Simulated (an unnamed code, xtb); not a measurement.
One start relaxed at several levels (xtb for GFN2-xTB, else the unnamed code in def2-TZVP; the unnamed code runs restricted): Si6, start arrangement: chair.

```xyz
6

Si     0.0065     1.7832    -1.1494
Si    -1.8886     0.8321    -0.4917
Si    -1.5451    -0.2091     1.4388
Si    -0.0065    -1.7832     1.1494
Si     1.8886    -0.8321     0.4917
Si     1.5451     0.2091    -1.4388
```
Charge 0, spin multiplicity 1.

Saddle points are followed down their imaginary modes. Bonds are judged by distance (1.2 times the sum of covalent radii, 1.32 for bridging hydrogen, 1.5 where pieces are held stiffly; atoms across a flat four-ring of two O, N, S or halogen bridges, and doubly bridged s-block atoms, are not joined).

| level | first stationary point | lowering from it (kcal/mol) | final structure | point group | Si–Si bonds (Å) | lowest mode (cm⁻¹) | rough cost (core-s, shared machine) |
|---|---|---|---|---|---|---|---|
| GFN2-xTB | minimum | 0.0 | network as at the start; three-dimensional, 6 bonds (6 Si with 2 neighbours) | C2h | 2.212 to 2.328 | 89 | - |
| PBE0-D3(BJ) | first-order saddle, 132i cm⁻¹ | 8.7 | three-dimensional, 9 bonds (2 Si with 2 neighbours, 3 Si with 3 neighbours, 1 Si with 5 neighbours) | Cs | 2.267 to 2.612 | 80 | 1000 |

The multiplicity was held at 1; other spin states were not compared, and one may lie lower.
GFN2-xTB: Another start of this set ends 2.24 kcal/mol lower at this level (planar, 6 bonds (6 Si with 2 neighbours); that end against this one: Si–Si 2.24 against 2.21/2.33 Å; sorted bond angles differing by up to 59°; Si–Si–Si–Si torsions 0° against 31/64°; D3h).
PBE0-D3(BJ): Another start of this set ends 3.75 kcal/mol lower at this level (three-dimensional, 9 bonds (2 Si with 2 neighbours, 2 Si with 3 neighbours, 2 Si with 4 neighbours); C2).
